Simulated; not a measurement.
Consider the cleavage of the Si–Ga bond: `[CH3][GaH][SiH2]S` + `OCS` → `SCO[SiH2]S` + `[CH3][GaH2]`.

Gas-phase electronic energies from the program, PBE0-D4/def2-TZVP geometries. CCSD(T)/CBS is the MP2 limit (def2-TZVPP, def2-QZVPP) plus CCSD(T) − MP2 in def2-TZVPP, frozen cores. DFT in def2-TZVPP. B3LYP here is the variant with VWN-RPA as its local correlation; programs differ in this. For Ga outer-core shells are correlated without core-valence functions, which leaves a few kJ/mol of doubt a bond. Scalar relativity is left out up to krypton. One conformer a species, not always the lowest. Close contacts that the SMILES don't draw, and that count in the energies: S···Ga 2.84 Å in `[CH3][GaH][SiH2]S`.

`[CH3][GaH][SiH2]S`:

```xyz
11

C     1.315   -1.552   -0.337
Ga   -0.442   -0.668   -0.365
Si   -0.560    1.693   -0.407
S    -0.556    1.216    1.762
H     1.350   -2.318    0.440
H     2.121   -0.837   -0.170
H     1.488   -2.041   -1.300
H    -1.810   -1.412   -0.151
H    -1.734    2.556   -0.704
H     0.681    2.499   -0.561
H    -1.852    0.863    1.794
```

`OCS`:

Z-matrix (Å, degrees):
```
C
S 1 1.793
O 1 1.405 2 110.6
H 1 1.095 2 109.2 3 123.4
H 1 1.097 2 104.5 3 -120.8
H 2 1.343 1 96.4 3 -70.0
H 3 0.962 1 108.1 2 177.5
```

`SCO[SiH2]S`:

Z-matrix (Å, degrees):
```
C
O 1 1.402
S 1 1.807 2 114.4
H 1 1.094 2 111.7 3 -124.3
H 1 1.091 2 108.1 3 116.5
Si 2 1.641 1 124.4 3 97.6
H 3 1.343 1 96.1 2 -76.6
S 6 2.135 2 114.0 1 -56.5
H 6 1.476 2 104.6 1 -179.0
H 6 1.485 2 111.2 1 59.0
H 8 1.345 6 94.6 2 -64.7
```

`[CH3][GaH2]`:

Cartesian coordinates in Å:
```
C -0.297 -0.160 -0.840
Ga 0.344 0.220 0.980
H -0.551 -1.224 -0.910
H -1.189 0.413 -1.095
H 0.480 0.031 -1.582
H 1.817 -0.153 1.392
H -0.603 0.874 2.054
```

| level | ΔE (kcal/mol) |
| --- | --- |
| r2SCAN-D4 | -20.5 |
| ωB97X-V | -23.4 |
| PBE | -16.1 |
| r2SCAN | -20.4 |
| B3LYP | -22.4 |
| HF/def2-TZVPP | -29.6 |
| CCSD(T)/def2-TZVPP | -21.9 |
| HF/def2-QZVPP | -30.2 |

(1) What does CCSD(T)/CBS give? (Estimate.)

Largest T1 diagnostic among the species: 0.013.

## Answers

(1) The program gave: -21.6 kcal/mol. The listed levels differ from it by 1.1, -1.8, 5.5, 1.2, -0.8, -8.0, -0.3, -8.6 kcal/mol.

In def2-TZVPP, CCSD(T) changes the Hartree–Fock value by +7.6 kcal/mol (the triples alone add +1.0 kcal/mol) and MP2 changes it by +6.3 kcal/mol. From PBE to PBE0 (25 % exact exchange), in def2-TZVPP and without D4, ΔE moves by −2.0 kcal/mol.

CCSD(T)/CBS has its own doubt, a few kJ/mol and more with outer-core shells, so smaller differences from it don't rank the levels.

Wall times of runs on species here (7 to 11 atoms): PBE0-D4/def2-TZVPP single point (4 runs), 1.2 to 4.8 s each on 2 to 4 threads; r2SCAN-D4/def2-TZVPP single point (4 runs), 1.9 to 7 s each on 2 to 4 threads; wB97X-V/def2-TZVPP single point (4 runs), 3 to 13 s each on 2 to 4 threads; PBE0-D4/def2-TZVP relaxation (4 runs), 9.5 s to 2.9 min each on 2 to 4 threads; PBE0-D4/def2-TZVP vibrational analysis (2 runs), 35 to 51 s each on 2 threads; CCSD(T)/def2-TZVPP single point (4 runs), 12 s to 4.2 min each on 2 to 4 threads. They ran on various Arm Neoverse and Intel Xeon processors (where recorded). Some hosts were shared, and the program was a development build.
